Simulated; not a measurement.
The numbers below are computed, except where a source is named.
Charge is removed step by step from the 5f (averaged over the sub-levels emptied) level of the americium ion Am3+, starting from [Rn] 5f6. Level of theory: Dirac Kohn-Sham, PBE, spin-unpolarised, spherical densities, finite nucleus; open shells are shared between the two j in proportion to 2j + 1; Fermi nuclear charge, rms radius 5.9048 fm (a radial shooting solver on a logarithmic mesh with Libxc functionals).

removed (e) = 0: E - E(0) (eV) 0.000; eigenvalue (eV) -29.312; E minus straight line (eV) 0.000
removed (e) = 0.25: E - E(0) (eV) 7.779; eigenvalue (eV) -32.934; E minus straight line (eV) -1.399
removed (e) = 0.5: E - E(0) (eV) 16.475; eigenvalue (eV) -36.651; E minus straight line (eV) -1.880
removed (e) = 0.75: E - E(0) (eV) 26.112; eigenvalue (eV) -40.456; E minus straight line (eV) -1.421
removed (e) = 1: E - E(0) (eV) 36.710; eigenvalue (eV) -44.346; E minus straight line (eV) 0.000

Removing the whole electron costs 36.710 eV by Delta-SCF, against 29.312 eV from minus the eigenvalue at the starting occupation. Slater's transition state (half an electron removed) gives 36.651 eV. Integrating minus the eigenvalue over the occupation (Janak's theorem) gives 36.710 eV. The mean slope of the eigenvalue, de/dn, is 15.0 eV per electron. Ionisation energy of Am3+ in the NIST Atomic Spectra Database: 36.8 eV (semi-empirical).

Beside tabulated values, note that spin-unpolarised runs miss the spin-polarisation part of the exchange energy of open shells.

Cost: 5 timed runs behind this needed 0.3 s of wall time each, on one thread (processor not recorded).
